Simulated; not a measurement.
Reaction (formal hydrolysis of a Ge–N bond): `[CH3][Ge]([NH2])([OH])[F]` + H₂O → `[CH3][Ge]([OH])([OH])[F]` + NH₃

Isolated molecules relaxed with PBE0-D4/def2-TZVP; ΔE leaves out vibrations. CCSD(T)/CBS adds triple-zeta CCSD(T) − MP2 to the extrapolated MP2 energy (def2 sets, frozen cores). This one scheme is used for every species. DFT in def2-TZVPP. B3LYP here is the variant with VWN-RPA as its local correlation; programs differ in this. For Ge outer-core shells are correlated without core-valence functions, which leaves a few kJ/mol of doubt a bond. Scalar relativity is left out up to krypton. One conformer a species, not always the lowest.

`[CH3][Ge]([NH2])([OH])[F]`:

```xyz
11

C     0.193   -1.124   -1.085
Ge   -0.025    0.033    0.441
N     0.711    1.665    0.230
O    -1.689    0.236    1.006
F     0.736   -0.763    1.796
H     1.244   -1.161   -1.375
H    -0.401   -0.758   -1.923
H    -0.137   -2.130   -0.827
H     1.003    1.929   -0.696
H     0.256    2.431    0.702
H    -1.890   -0.359    1.732
```

H₂O:

Cartesian coordinates in Å:
```
O 0.337 0.102 -0.166
H 0.175 -0.075 0.763
H -0.511 -0.027 -0.596
```

`[CH3][Ge]([OH])([OH])[F]`:

Z-matrix (Å, degrees):
```
C
Ge 1 1.916
H 1 1.089 2 109.8
H 1 1.090 2 109.3 3 -120.2
H 1 1.090 2 109.4 3 120.1
O 2 1.755 1 109.6 3 172.2
O 2 1.764 1 115.8 3 -64.4
F 2 1.742 1 110.2 3 52.7
H 6 0.961 2 112.7 1 164.7
H 7 0.961 2 111.7 1 113.3
```

NH₃:

```xyz
4

N    -0.150   -0.165   -0.172
H    -0.082   -0.557    0.759
H     0.795   -0.033   -0.509
H    -0.563    0.755   -0.078
```

```json
{"level": "PBE-D4", "ΔE (kJ/mol)": "-31.2", "difference from CCSD(T)/CBS": "-3.9"}
{"level": "r2SCAN-D4", "ΔE (kJ/mol)": "-34.3", "difference from CCSD(T)/CBS": "-7.0"}
{"level": "PBE0-D4", "ΔE (kJ/mol)": "-29.1", "difference from CCSD(T)/CBS": "-1.8"}
{"level": "B3LYP-D4", "ΔE (kJ/mol)": "-32.3", "difference from CCSD(T)/CBS": "-5.0"}
{"level": "ωB97X-V", "ΔE (kJ/mol)": "-32.3", "difference from CCSD(T)/CBS": "-5.0"}
{"level": "ωB97M-V", "ΔE (kJ/mol)": "-31.3", "difference from CCSD(T)/CBS": "-4.0"}
{"level": "B2PLYP", "ΔE (kJ/mol)": "-34.1", "difference from CCSD(T)/CBS": "-6.8"}
{"level": "PBE", "ΔE (kJ/mol)": "-33.1", "difference from CCSD(T)/CBS": "-5.8"}
{"level": "r2SCAN", "ΔE (kJ/mol)": "-34.9", "difference from CCSD(T)/CBS": "-7.6"}
{"level": "PBE0", "ΔE (kJ/mol)": "-30.7", "difference from CCSD(T)/CBS": "-3.4"}
{"level": "B3LYP", "ΔE (kJ/mol)": "-35.1", "difference from CCSD(T)/CBS": "-7.8"}
{"level": "HF/def2-TZVPP", "ΔE (kJ/mol)": "-35.7", "difference from CCSD(T)/CBS": "-8.4"}
{"level": "MP2/def2-TZVPP", "ΔE (kJ/mol)": "-30.1", "difference from CCSD(T)/CBS": "-2.8"}
{"level": "SCS-MP2/def2-TZVPP", "ΔE (kJ/mol)": "-32.3", "difference from CCSD(T)/CBS": "-5.0"}
{"level": "CCSD/def2-TZVPP", "ΔE (kJ/mol)": "-30.7", "difference from CCSD(T)/CBS": "-3.4"}
{"level": "CCSD(T)/def2-TZVPP", "ΔE (kJ/mol)": "-30.8", "difference from CCSD(T)/CBS": "-3.5"}
{"level": "HF/def2-QZVPP", "ΔE (kJ/mol)": "-35.8", "difference from CCSD(T)/CBS": "-8.5"}
{"level": "MP2/def2-QZVPP", "ΔE (kJ/mol)": "-28.1", "difference from CCSD(T)/CBS": "-0.8"}
{"level": "SCS-MP2/def2-QZVPP", "ΔE (kJ/mol)": "-30.4", "difference from CCSD(T)/CBS": "-3.1"}
{"level": "HF/CBS(def2)", "ΔE (kJ/mol)": "-35.8", "difference from CCSD(T)/CBS": "-8.5"}
{"level": "MP2/CBS(def2)", "ΔE (kJ/mol)": "-26.6", "difference from CCSD(T)/CBS": "0.7"}
{"level": "CCSD/CBS(def2)", "ΔE (kJ/mol)": "-27.3", "difference from CCSD(T)/CBS": "0.0"}
{"level": "CCSD(T)/CBS", "ΔE (kJ/mol)": "-27.3", "difference from CCSD(T)/CBS": "0"}
```

Largest T1 diagnostic among the species: 0.012.

In def2-TZVPP, CCSD(T) changes the Hartree–Fock value by +4.9 kJ/mol (the triples alone add −0.1 kJ/mol) and MP2 changes it by +5.7 kJ/mol.

CCSD(T)/CBS has its own doubt, a few kJ/mol and more with outer-core shells, so smaller differences from it don't rank the levels.

Wall-clock times of runs on species here (3 to 11 atoms): B97M-V/def2-TZVPP single point (3 runs), 0.55 to 4.1 s each on 2 to 4 threads; PBE0-D4/def2-TZVPP single point (4 runs), 0.2 to 2.9 s each on 2 to 4 threads; r2SCAN-D4/def2-TZVPP single point (4 runs), 0.45 to 4.1 s each on 2 to 4 threads; CCSD(T)/def2-QZVPP single point (2 runs), 1.4 to 10 s each on 2 threads; PBE0-D4/def2-TZVP relaxation (4 runs), 0.8 to 38 s each on 2 to 4 threads; CCSD(T)/def2-TZVPP single point (4 runs), 0.3 s to 4.4 min each on 2 to 4 threads. They ran on various AMD EPYC, Arm Neoverse and Intel Xeon processors (where recorded). Some hosts were shared, so the times are rough. The program was a development build.
